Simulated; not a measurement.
Reactions of CH₇AlFNSi, SMILES `C[N]([SiH3])[AlH][F]`.

Program: an electronic-structure code. Geometries: PBE0-D4/def2-TZVP. ΔE: electronic, gas phase. CCSD(T)/CBS adds triple-zeta CCSD(T) − MP2 to the extrapolated MP2 energy (def2 sets, frozen cores). This one scheme is used for every species, atoms too. No spin–orbit coupling; open shells (•) take unrestricted orbitals. Spin–orbit coupling would lower the free atoms: a little for Al, C, F, Si. Each species was taken in one conformer, which may not be the lowest. Close contacts that the SMILES don't draw, and that count in the energies: Al···F 2.03 Å in `N[SiH](F)[CH2][AlH2]`.

Problem. Order these by ΔE at CCSD(T)/CBS, lowest first. (An estimate is asked.)
A. `C[N]([SiH3])[AlH][F]` + `O[SiH3]` → `[F][AlH][O][SiH3]` + `CN[SiH3]`
B. `C[N]([SiH3])[AlH][F]` + `[OH][AlH][SH]` → `[OH][Al]([SH])[AlH][F]` + `CN[SiH3]`
C. `C[N]([SiH3])[AlH][F]` + `CN[SiH2]F` → `CN([SiH3])[SiH2]F` + `C[NH][AlH][F]`
D. `C[N]([SiH3])[AlH][F]` + `FCCF` → `F[CH2][AlH][F]` + `CN([SiH3])CF`
E. `C[N]([SiH3])[AlH][F]` → Al• + C• + F• + 7 H• + N• + Si•
F. `C[N]([SiH3])[AlH][F]` + `C=CSC` → `C[S][AlH][F]` + `C=CN(C)[SiH3]`
G. `C[N]([SiH3])[AlH][F]` → `N[SiH](F)[CH2][AlH2]`

Solution. A (-0.67 eV), F (-0.18 eV), C (-0.01 eV), G (+0.08 eV), B (+0.92 eV), D (+1.35 eV), E (+43.47 eV).

Largest T1 diagnostic: 0.018, for Al•.

Wall-clock times of runs on species here (6 to 14 atoms): PBE0-D4/def2-TZVP relaxation (16 runs), 5.5 to 62 s each; PBE0-D4/def2-TZVP vibrational analysis (12 runs), 22 s to 3.8 min each. They ran on 2 to 4 threads of various AMD EPYC, Arm Neoverse and Intel Xeon processors (where recorded). Some hosts were shared with other jobs. The program was a development build.
